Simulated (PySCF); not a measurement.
## [Ag(CN)4]2-: what the settings change

The complex [Ag(CN)4]2- (charge -2) contains Ag(II), shell d9. The structure is a PBE0-D3(BJ)/def2-SVP, IEF-PCM water geometry optimised for multiplicity 2; coordination square planar, point group D4h, metal–donor distances 2.17 Å.

The d shell alone is too small an active space for [Ag(CN)4]2- (an active orbital has only 0.57 squared overlap with the free ion's shell): its levels, fitted parameters, g values and moments show what this model gives and aren't sound predictions.

```
9

Ag    0.000    0.000    0.000
C     2.172    0.000    0.000
N     3.340    0.000    0.000
C    -2.172    0.000    0.000
N    -3.340    0.000    0.000
C     0.000    2.172    0.000
N     0.000    3.340    0.000
C     0.000   -2.172    0.000
N     0.000   -3.340    0.000
```

Method (PySCF 2.14, density fitting): CASSCF(9,5) with orbitals averaged over all microstates of the shell, strongly contracted NEVPT2 on the averaged canonical orbitals; basis x2c-TZVPall on the metal, x2c-SVPall elsewhere; spin-free X2C; IEF-PCM water; spin-orbit coupling by state interaction with the mean-field operator over all roots.

Base run: NEVPT2 ground state 2B1g, next 2A1g at 36143, then 2B2g at 37128 cm⁻¹, ζ 1627 cm⁻¹, g 2.052 2.052 2.227, μeff(300 K) 1.84 μB.

Task: What happens with the basis x2c-TZVPall on all atoms?

Result: NEVPT2 ground state 2B1g, next 2A1g at 34910, then 2B2g at 36049 cm⁻¹, ζ 1631 cm⁻¹, g 2.054 2.054 2.238, μeff(300 K) 1.84 μB. It took 46 s against 15 s on a shared host of the same kind.

NEVPT2 lifts 2B2g from 28171 to 37128 cm⁻¹; on the d shell alone such lifts tend to overshoot.

Hardware used for the timed runs behind this: one thread of Arm Neoverse V2. The machines were shared with other jobs.
